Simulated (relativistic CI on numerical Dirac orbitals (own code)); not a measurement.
**Cm XIX: sensitivity of the levels to the model**

Base calculation: Dirac-Coulomb-Breit CI, separate exchange-only KLI orbitals for each configuration, model QED (radiative potential, 1s self-energy scaled to tabulated hydrogen-like ionisation energies), unscaled Slater integrals.

Configurations in the expansion (outside the closed core [Kr] 4d10 4f14): 5s²5p⁶5d¹⁰, 5s²5p⁶5d⁹5f, 5s²5p⁶5d⁹6s, 5s²5p⁶5d⁹5g, 5s²5p⁶5d⁹6p, 5s²5p⁵5d¹⁰5f, 5s²5p⁶5d⁹6d, 5s²5p⁵5d¹⁰5g, 5s5p⁶5d¹⁰5f. Double excitations out of closed p, d and f shells are left out; levels of such configurations are missing from the list, as are those of other unlisted configurations, and high levels can miss mixing partners.

Variants: (1) QED terms removed; (2) only the first 3 configurations. Shifts of the energy above 5s²5p⁶5d¹⁰ ¹S0, in cm⁻¹, for the lowest level and the first level of each name with at least 55 % of one term (blank where a level changes its place among those of its configuration and J or its character, or is not in the variant):

| Level | Base | Δ(1) | Δ(2) |
| --- | --- | --- | --- |
| 5s²5p⁶5d¹⁰ ¹S0 | 0 | 0 | 0 |
| 5s²5p⁶5d⁹6s ³D3 | 845302 | -2571 | +254 |
| 5s²5p⁶5d⁹6s ³D1 | 945074 | -2785 | +302 |
| 5s²5p⁶5d⁹5f ³P°0 | 983002 | +95 | +17 |
| 5s²5p⁶5d⁹5f ³P°1 | 993916 | +80 | +107 |
| 5s²5p⁶5d⁹5f ³H°5 | 1015030 | +93 | +1333 |
| 5s²5p⁶5d⁹5f ³H°6 | 1023341 | +24 | +1655 |
| 5s²5p⁶5d⁹5f ³F°3 | 1028116 | +78 | +1204 |
| 5s²5p⁶5d⁹5f ³F°4 | 1046058 | +24 | +688 |
| 5s²5p⁶5d⁹5f ³G°5 | 1054390 | +23 | +455 |
| 5s²5p⁶5d⁹5f ³D°1 | 1073876 | -29 | +322 |
| 5s²5p⁶5d⁹5f ³H°4 | 1110816 | -115 | +1004 |
| 5s²5p⁶5d⁹5f ³G°3 | 1140946 | -141 | +200 |
| 5s²5p⁶5d⁹6p ³F°2 | 1184078 | -718 |  |
| 5s²5p⁶5d⁹6p ³F°4 | 1281042 | -557 |  |
| 5s²5p⁶5d⁹6p ¹P°1 | 1287438 | -549 |  |
| 5s²5p⁶5d⁹6p ³D°3 | 1296046 | -557 |  |
| 5s²5p⁶5d⁹5f ¹P°1 | 1351288 | -81 | -5489 |
| 5s²5p⁶5d⁹6p ³P°0 | 1371130 | -773 |  |
| 5s²5p⁶5d⁹6d ¹P1 | 1667085 | -180 |  |
| 5s²5p⁶5d⁹6d ³G5 | 1669371 | -182 |  |
| 5s²5p⁶5d⁹6d ³D3 | 1678569 | -183 |  |

At this charge energies of transitions that change n are usually good to better than 1 %, and those within a shell (Δn = 0) to a few per cent.

Ionisation energy from the two ground configurations alone: base 460.386 eV. The NIST ASD value (theoretical) is 460 eV.

LS names give the leading component of a level, which can be under half, so a name can repeat, a term be missing and a line seem to break the LS rules.

Timing: 3 timed runs behind this took 0.4 to 1.4 s of wall time each, on one thread of Arm Neoverse N1. The hosts were shared, so the times are rough.
